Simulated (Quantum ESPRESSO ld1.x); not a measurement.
Input file for ld1.x (Quantum ESPRESSO 7.5):

```
 &input
    atom='Fm',
    iswitch=1,
    rel=2,
    dft='PBESOL',
    config='[Kr] 4d10 4f3 5s0 5p0',
    rel_dist='average',
    verbosity='high',
    lsmall=.true.,
    prefix='ld1',
    max_out_wfc=37,
    file_charge='ld1.rho',
 /
```

Command: `OMP_NUM_THREADS=1 ld1.x < ld1.in > ld1.out`

It prints:

```
     Program LD1 v.7.5 starts

     --------------------------- All-electron run ----------------------------

     dirac relativistic calculation

     atomic number is100.00
     dft =PBESOL   lsd =0 sic =0 latt =0  beta=0.20 tr2=1.0E-14
     Exchange-correlation= PBESOL
                           (   1   4  10   8   0   0   0)
     mesh =2153 r(mesh) = 100.56757 a.u. xmin = -8.00 dx = 0.00800
     1 Ry =  13.60569312 eV, c = 137.03599908

     n l j   nl                  e(Ry)          e(Ha)          e(eV)
     Spin orbit split results
     1 0 0.5 1S 1( 2.00)  -10656.340190566   -5328.170095283-144986.8944471
     2 0 0.5 2S 1( 2.00)   -2201.510008773   -1100.755004387 -29953.0695866
     2 1 0.5 2P 1( 2.00)   -2133.307932106   -1066.653966053 -29025.1330611
     2 1 1.5 2P 1( 4.00)   -1702.951648321    -851.475824161 -23169.8375304
     3 0 0.5 3S 1( 2.00)    -700.865259737    -350.432629868  -9535.7576445
     3 1 0.5 3P 1( 2.00)    -670.506962278    -335.253481139  -9122.7119656
     3 1 1.5 3P 1( 4.00)    -567.782788038    -283.891394019  -7725.0783746
     4 0 0.5 4S 1( 2.00)    -301.595933323    -150.797966662  -4103.4217159
     4 1 0.5 4P 1( 2.00)    -287.817817985    -143.908908992  -3915.9609068
     4 1 1.5 4P 1( 4.00)    -255.904362791    -127.952181396  -3481.7562290
     3 2 1.5 3D 1( 4.00)    -522.460494932    -261.230247466  -7108.4371629
     3 2 2.5 3D 1( 6.00)    -502.699851154    -251.349925577  -6839.5799078
     4 2 1.5 4D 1( 4.00)    -235.204900011    -117.602450005  -3200.1256906
     4 2 2.5 4D 1( 6.00)    -229.145377696    -114.572688848  -3117.6816895
     4 3 2.5 4F 1( 1.29)    -203.920178728    -101.960089364  -2774.4753734
     4 3 3.5 4F 1( 1.71)    -202.040613484    -101.020306742  -2748.9025854
     5 0 0.5 5S 1( 0.00)    -165.250144388     -82.625072194  -2248.3427531
     5 1 0.5 5P 1( 0.00)    -158.715165543     -79.357582772  -2159.4298363
     5 1 1.5 5P 1( 0.00)    -145.819637990     -72.909818995  -1983.9772458
     Averaged results
     1 0     1S 1( 2.00)  -10656.340190566   -5328.170095283-144986.8944471
     2 0     2S 1( 2.00)   -2201.510008773   -1100.755004387 -29953.0695866
     2 1     2P 1( 6.00)   -1846.403742916    -923.201871458 -25121.6027073
     3 0     3S 1( 2.00)    -700.865259737    -350.432629868  -9535.7576445
     3 1     3P 1( 6.00)    -602.024179451    -301.012089725  -8190.9562382
     4 0     4S 1( 2.00)    -301.595933323    -150.797966662  -4103.4217159
     4 1     4P 1( 6.00)    -266.542181189    -133.271090595  -3626.4911216
     3 2     3D 1(10.00)    -510.604108665    -255.302054332  -6947.1228098
     4 2     4D 1(10.00)    -231.569186622    -115.784593311  -3150.6592899
     4 3     4F 1( 3.00)    -202.846141446    -101.423070723  -2759.8623517
     5 0     5S 1( 0.00)    -165.250144388     -82.625072194  -2248.3427531
     5 1     5P 1( 0.00)    -150.118147174     -75.059073587  -2042.4614426

     final scf error:  7.7E-15 reached in  36 iterations

     Etot =  -66285.129583 Ry,  -33142.564792 Ha, -901855.131725 eV

     Ekin =   86924.775283 Ry,   43462.387642 Ha, 1182671.817286 eV
     Encl = -166837.982916 Ry,  -83418.991458 Ha,-2269946.396810 eV
     Eh   =   14528.314735 Ry,    7264.157367 Ha,  197667.791875 eV
     Exc  =    -900.236685 Ry,    -450.118343 Ha,  -12248.344076 eV

     normalization and overlap integrals

     s(1S/1S) =  1.000000  <r> =   0.0120  <r2> =    0.0002  r(max) =   0.0069
     LC norm =  0.84395673 + SC norm =  0.15604327 =  1.00000000
     s(1S/2S) = -0.000000
     s(1S/3S) = -0.000000
     s(1S/4S) = -0.000000
     s(1S/5S) = -0.000000
     s(2S/2S) =  1.000000  <r> =   0.0494  <r2> =    0.0030  r(max) =   0.0422
     LC norm =  0.96259008 + SC norm =  0.03740992 =  1.00000000
     s(2S/3S) = -0.000000
     s(2S/4S) = -0.000000
     s(2S/5S) =  0.000000
     s(2P/2P) =  1.000000  <r> =   0.0395  <r2> =    0.0020  r(max) =   0.0302
     LC norm =  0.96247118 + SC norm =  0.03752882 =  1.00000000
     s(2P/3P) =  0.000000
     s(2P/4P) =  0.000000
     s(2P/5P) =  0.000000
     s(2P/2P) =  1.000000  <r> =   0.0509  <r2> =    0.0032  r(max) =   0.0396
     LC norm =  0.96950648 + SC norm =  0.03049352 =  1.00000000
     s(2P/3P) =  0.000000
     s(2P/4P) =  0.000000
     s(2P/5P) =  0.000000
     s(3S/3S) =  1.000000  <r> =   0.1285  <r2> =    0.0191  r(max) =   0.1204
     LC norm =  0.98687745 + SC norm =  0.01312255 =  1.00000000
     s(3S/4S) =  0.000000
     s(3S/5S) =  0.000000
     s(3P/3P) =  1.000000  <r> =   0.1202  <r2> =    0.0170  r(max) =   0.1111
     LC norm =  0.98694277 + SC norm =  0.01305723 =  1.00000000
     s(3P/4P) =  0.000000
     s(3P/5P) =  0.000000
     s(3P/3P) =  1.000000  <r> =   0.1400  <r2> =    0.0228  r(max) =   0.1304
     LC norm =  0.98896620 + SC norm =  0.01103380 =  1.00000000
     s(3P/4P) =  0.000000
     s(3P/5P) =  0.000000
     s(4S/4S) =  1.000000  <r> =   0.2659  <r2> =    0.0799  r(max) =   0.2595
     LC norm =  0.99453618 + SC norm =  0.00546382 =  1.00000000
     s(4S/5S) =  0.000000
     s(4P/4P) =  1.000000  <r> =   0.2616  <r2> =    0.0779  r(max) =   0.2553
     LC norm =  0.99463037 + SC norm =  0.00536963 =  1.00000000
     s(4P/5P) =  0.000000
     s(4P/4P) =  1.000000  <r> =   0.2933  <r2> =    0.0976  r(max) =   0.2879
     LC norm =  0.99533896 + SC norm =  0.00466104 =  1.00000000
     s(4P/5P) =  0.000000
     s(3D/3D) =  1.000000  <r> =   0.1201  <r2> =    0.0169  r(max) =   0.1001
     LC norm =  0.98912165 + SC norm =  0.01087835 =  1.00000000
     s(3D/4D) =  0.000000
     s(3D/3D) =  1.000000  <r> =   0.1257  <r2> =    0.0184  r(max) =   0.1042
     LC norm =  0.98959471 + SC norm =  0.01040529 =  1.00000000
     s(3D/4D) =  0.000000
     s(4D/4D) =  1.000000  <r> =   0.2817  <r2> =    0.0911  r(max) =   0.2722
     LC norm =  0.99552452 + SC norm =  0.00447548 =  1.00000000
     s(4D/4D) =  1.000000  <r> =   0.2901  <r2> =    0.0964  r(max) =   0.2811
     LC norm =  0.99568457 + SC norm =  0.00431543 =  1.00000000
     s(4F/4F) =  1.000000  <r> =   0.2629  <r2> =    0.0785  r(max) =   0.2265
     LC norm =  0.99600630 + SC norm =  0.00399370 =  1.00000000
     s(4F/4F) =  1.000000  <r> =   0.2667  <r2> =    0.0806  r(max) =   0.2301
     LC norm =  0.99607071 + SC norm =  0.00392929 =  1.00000000
     s(5S/5S) =  1.000000  <r> =   0.4712  <r2> =    0.2483  r(max) =   0.4804
     LC norm =  0.99727712 + SC norm =  0.00272288 =  1.00000000
     s(5P/5P) =  1.000000  <r> =   0.4727  <r2> =    0.2510  r(max) =   0.4804
     LC norm =  0.99733717 + SC norm =  0.00266283 =  1.00000000
     s(5P/5P) =  1.000000  <r> =   0.5150  <r2> =    0.2975  r(max) =   0.5288
     LC norm =  0.99759174 + SC norm =  0.00240826 =  1.00000000

     LC charge = 48.11764574 + SC charge =  0.88235427 = 49.00000000

     ------------------------ End of All-electron run ------------------------
```

Run on one thread of a shared host, so times are rough (Intel(R) Xeon(R) Processor @ 2.60GHz): 0.72 s of CPU time, 0.74 s wall, 36 iterations on 2153 mesh points.
